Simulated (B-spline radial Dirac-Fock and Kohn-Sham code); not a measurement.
# Subshell cross sections of Rf²⁺, photon energy 6050 eV

System: Rf²⁺, configuration [Rn] 5f14 7s2 (predicted ground configuration).

The run's input, task.json:

```json
{"items": [{
  "Z": 104,
  "q": 2,
  "cfg": [[1, 0, 2], [2, 0, 2], [2, 1, 6], [3, 0, 2], [3, 1, 6], [3, 2, 10], [4, 0, 2], [4, 1, 6], [4, 2, 10], [4, 3, 14], [5, 0, 2], [5, 1, 6], [5, 2, 10], [5, 3, 14], [6, 0, 2], [6, 1, 6], [7, 0, 2]],
  "A": 267,
  "rrms": 5.9532,
  "do": ["binding", "quiet", "photo", "scan"],
  "hv": [37.0, 56.3, 73.5, 124.0, 202.0, 299.0, 308.0, 667.0, 775.0, 1080.0, 1340.0, 2900.0, 3990.0, 4620.0, 5020.0, 6050.0, 9460.0, 9820.0, 12100.0, 12200.0, 23800.0, 24300.0, 25300.0, 110000.0]
}]}
```

Run with: `python xray_run.py task.json out`

Calculated with a radial atomic solver, using a relativistic central-field model (Hartree-Slater potential of the initial state, Latter tail, multipole expansion of the photon field, Dirac-Fock thresholds). The asymmetry parameter β is from the dipole term alone. Kinetic energies are from the vacuum level.

```tsv
subshell	electrons	binding (eV)	kinetic (eV)	σ (kb)	β
3d3/2	4	5354.1	695.9	85.4	0.57
3d5/2	6	5041.4	1008.6	113	0.91
4s	2	2295.0	3755.0	4.39	1.50
4p1/2	2	2078.2	3971.8	5.55	1.60
4p3/2	4	1605.0	4445.0	15.1	1.54
4d3/2	4	1267.9	4782.1	16.1	1.35
4d5/2	6	1185.9	4864.1	21.3	1.38
4f5/2	6	740.9	5309.1	7.75	1.06
4f7/2	8	718.2	5331.8	9.37	1.02
5s	2	572.1	5477.9	1.39	1.55
5p1/2	2	479.0	5571.0	1.67	1.70
5p3/2	4	354.7	5695.3	4.05	1.63
5d3/2	4	217.8	5832.2	3.53	1.43
5d5/2	6	199.3	5850.7	4.58	1.41
5f5/2	6	43.73	6006.3	1.11	1.06
5f7/2	8	40.84	6009.2	1.31	1.02
6s	2	107.1	5942.9	0.303	1.57
6p1/2	2	75.19	5974.8	0.313	1.72
6p3/2	4	53.20	5996.8	0.650	1.65
7s	2	22.14	6027.9	0.0421	1.57
```

Branching ratios of the spin-orbit partners (statistical value in brackets): 3d 1.33 (1.50), 4p 2.72 (2.00), 4d 1.32 (1.50), 4f 1.21 (1.33), 5p 2.43 (2.00), 5d 1.30 (1.50), 5f 1.18 (1.33), 6p 2.08 (2.00).

Run: 12 s of CPU time on 1 thread of Neoverse-N1 (shared host), peak memory 0.48 GiB.
